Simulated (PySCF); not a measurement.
**A small calculation by hand: oscillator strength and radiative lifetime**

In(Me)(OH)2(PH3) (CH₈InO₂P), SMILES P.[OH][In]([OH])[CH3] (of its parts, which are bonded in the computed structure), neutral, multiplicity 1.

Geometry optimised at r2SCAN-D4/def2-SVP. The def2 effective core potentials stand for the cores of In; spin–orbit coupling is left out. Other conformers were not sampled.

TDA-PBE/def2-SVPD in PySCF puts the first singlet state with f over 0.02 at 4.62 eV (vertical), with the transition dipole (0.270, 0.113, 0.417) in atomic units.

Problem. Find the oscillator strength, the wavelength and the radiative lifetime that this transition would have in vacuum if emission retraced absorption.

Solution. 
|μ|² = 0.2596 au, so |μ| = 1.29 D. ΔE = 4.62/27.211 = 0.1698 hartree. f = (2/3) ΔE |μ|² = 0.029 (the program prints 0.029).
λ = 1239.84/4.62 = 268 nm; ν = 37263 cm⁻¹.
Einstein's coefficient A = 0.6670 ν² f s⁻¹ (ν in cm⁻¹) = 2.7e7 s⁻¹, so τ = 1/A = 37 ns. This state is S1. The figure is the radiative limit of this one transition; relaxation, internal conversion, crossing to triplets and a medium change what is measured.
